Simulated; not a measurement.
trans-Ni(NCS)2(en)2 (C6H16N6NiS2). The state is a triplet with charge 0. Geometry PBE-D4/def2-SVP, basis def2-TZVP.

| run | HOMO (eV) | LUMO (eV) |
| --- | --- | --- |
| A | -5.71 | -1.55 |
| B | -4.44 | -2.87 |
| C | -5.99 | -1.07 |
| D | -4.91 | -2.31 |

B3LYP takes the VWN-RPA correlation. Single mean-field runs in def2-TZVP are fitted with def2-universal-jkfit.

HOMO and LUMO are taken over both spins.

Question: The runs used B3LYP, PBE, PBE0, r2SCAN. Estimate which is which.

Answer: A B3LYP (20 % exact exchange); B PBE (0 % exact exchange); C PBE0 (25 % exact exchange); D r2SCAN (0 % exact exchange). Exact exchange lowers occupied and raises empty levels; among semilocal functionals meta-GGAs tend to open the gap a little, and such runs are hard to tell apart. The gap grows from 1.57 eV (PBE) to 4.92 eV (PBE0).

Cost: 4 timed runs behind this (inputs of 31 atoms) needed 9.5 to 11 s of wall time each, on one NVIDIA H100 GPU, with 2 threads of AMD EPYC 7R13. The hosts and some GPUs were shared with other jobs. The program was a development build.
